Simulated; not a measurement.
Reactions of C₂H₉FSi₂, SMILES `CC[SiH](F)[SiH3]`.

Program: an electronic-structure code. Geometries: PBE0-D4/def2-TZVP. ΔE: electronic, gas phase. CCSD(T)/CBS is the MP2 limit (def2-TZVPP, def2-QZVPP) plus CCSD(T) − MP2 in def2-TZVPP, frozen cores. This one scheme is used for every species. DFT in def2-TZVPP. B3LYP here is the variant with VWN-RPA as its local correlation; programs differ in this. Elements past krypton have def2 core potentials. For Ga, I outer-core shells are correlated without core-valence functions, which leaves a few kJ/mol of doubt a bond. Scalar relativity is left out up to krypton. One conformer a species, not always the lowest.

```csv
reaction,CCSD(T)/CBS(def2) (eV)
`CC[SiH](F)[SiH3]` → `F[SiH3]` + `CC[SiH]`,2.46
`CC[SiH](F)[SiH3]` + `[OH][GaH][SH]` → `[SiH3][O][GaH][SH]` + `CC[SiH2]F`,-1.14
`CC[SiH](F)[SiH3]` + `O[SiH3]` → `F[SiH]([SiH3])O[SiH3]` + `CC`,-1.34
`CC[SiH](F)[SiH3]` + `[AlH3]` → `F[SiH]([SiH3])[CH2][AlH2]` + CH₄,?
`CC[SiH](F)[SiH3]` + BH₃ → `B[SiH](F)CC` + SiH₄,0.15
`CC[SiH](F)[SiH3]` + `OC(F)(F)F` → `CCOC(F)(F)F` + `F[SiH2][SiH3]`,0.71
`CC[SiH](F)[SiH3]` → `CC[Si]F` + SiH₄,?
`CC[SiH](F)[SiH3]` + HI → `CC[SiH](F)I` + SiH₄,-1.11
`CC[SiH](F)[SiH3]` + H₂O → `CC[SiH](O)[SiH3]` + H–F,0.47
`CC[SiH](F)[SiH3]` + H₂ → `CC[SiH2][SiH3]` + H–F,?
```

Task: Fill in the missing values. (Best estimate.)

Result: The calculation gave: `CC[SiH](F)[SiH3]` + `[AlH3]` → `F[SiH]([SiH3])[CH2][AlH2]` + CH₄: -0.87 eV; `CC[SiH](F)[SiH3]` → `CC[Si]F` + SiH₄: +1.95 eV; `CC[SiH](F)[SiH3]` + H₂ → `CC[SiH2][SiH3]` + H–F: +1.11 eV.

Largest T1 diagnostic: 0.014, for `[OH][GaH][SH]`.

Wall times of runs on species here (2 to 15 atoms): PBE0-D4/def2-TZVPP single point (26 runs), 0.05 to 8.5 s each on 2 to 4 threads, plus one NVIDIA H100 GPU for 2 of the runs; PBE0-D4/def2-TZVP vibrational analysis (22 runs), 0.15 s to 4.4 min each on 2 to 4 threads, plus one NVIDIA H100 GPU for 3 of the runs. They ran on various AMD EPYC, Arm Neoverse and Intel Xeon processors (where recorded). Some hosts and some GPUs were shared, so the times are rough. The program was a development build.
